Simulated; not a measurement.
Results at the PBE0-D4/def2-TZVP geometry: HOMO–LUMO gap (ωB97M-V/def2-TZVPP) 11.16 eV; HOMO–LUMO gap (PBE0/def2-TZVPP) 6.78 eV; ideal-gas entropy at 298 K and 1 bar (rigid rotor, harmonic PBE0-D4/def2-TZVP) 334 J/(mol·K).

Each molecule was computed in one conformer, which needn't be the lowest.

Which molecule gave them?
A. `OC(F)BCl`
B. `BOC(F)Cl`
C. `OB(Cl)CF`
D. `OC1=NC1`

A. The others give `BOC(F)Cl`: 12.37, 8.11, 318; `OB(Cl)CF`: 12.73, 8.63, 324; `OC1=NC1`: 12.23, 8.42, 269.

Wall-clock times of runs on species here: PBE0-D4/def2-TZVP vibrational analysis (4 runs), 57 s to 2.7 min each. They ran on 2 threads of Arm Neoverse V1 or Arm Neoverse V2. Shared hosts; development build.
